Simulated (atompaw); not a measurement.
What one change does to a pseudopotential (americium, PAW (atompaw))

americium (Am), PAW, made with atompaw 4.2.0.5 (PBEsol, scalar-relativistic). Core [Xe] 4f14 5d10 5f7, reference 6s2 6p6 6d0 7s2 7p0. Waves: 6s (bound): rc 1.85 bohr; 7s (bound): rc 2.50 bohr; 6p (bound): rc 2.30 bohr; 7p (bound, empty): rc 3.00 bohr; 6d (bound, empty): rc 3.00 bohr; 6d channel at 1.35 Ry: rc 3.00 bohr. Local part: vpsmatchnc scheme with l = 3 at 0 Ry, radius 1.95 bohr. Core correction: smooth core density matched at 2.80 bohr. Augmentation charge: sinc compensation charge, radius 2.90 bohr; PAW radius 3.00 bohr; waves and projectors: custom polynom2 7 10 vanderbiltortho.

All-electron outer shells of the reference configuration (PBEsol, scalar-relativistic, ld1.x):

| shell | level (eV) | outermost node (bohr) | outermost maximum (bohr) |
| --- | --- | --- | --- |
| 5d | -111.12 | 0.41 | 0.75 |
| 6s | -50.89 | 0.73 | 1.26 |
| 6p | -22.90 | 0.83 | 1.52 |
| 7s | -3.91 | 1.66 | 3.43 |
| 5f | -2.56 | 0.41 | 0.96 |
| 6d | -1.20 | 1.01 | 2.45 |
| 7p | -0.91 | 2.15 | 5.06 |

Change: all radii scaled by about 0.75 (s 1.38, p 1.72, d 2.24 bohr); local potential vpsmatchnc scheme with l = 3 at 0 Ry, radius 1.46 bohr; augmentation sinc compensation charge, radius 2.16 bohr; PAW radius 2.24 bohr; waves and projectors: custom polynom2 7 10 vanderbiltortho; core correction smooth core density matched at 2.08 bohr.

Cutoffs: the cutoffs (Ry, on a coarse ladder) from which the occupation-weighted sum of valence levels, in a spherical-Bessel basis at the reference potential, stays within 10 and 1 mRy of its value at 400 Ry; they do not see the model core or the augmentation charge, which bear on the density cutoff.

Question: What does the change do?

Answer: The potential gets harder (18 Ry and 25 Ry → 25 Ry and 45 Ry); both files keep a bound ghost (d, f, p, s). A smaller radius makes the pseudo-wave follow the all-electron one further in, where it bends more sharply, so more plane waves are needed.

```tsv
quantity	base	changed
cutoff, loose	18 Ry	25 Ry
cutoff, tight	25 Ry	45 Ry
loose cutoff by channel (10 mRy a level)	s 10 Ry, p 10 Ry	s 25 Ry, p 12 Ry
bound ghosts	s, p, d, f	p, s, d, f
lowest overlap eigenvalue by channel	s 0.35, p 0.42, d 0.87	s 0.03, p 0.69, d 1.00
```

 A true bound ghost makes a file unfit for plane-wave use even where its test errors are small: the radial tests pick states by their node count and pass the ghost by. The cutoffs see the waves, projectors and local potential, not the compensation charge or the core.

Of two timed runs behind this, the shorter took 18 s of wall time and the longer 19 s, on one thread (processor not recorded).
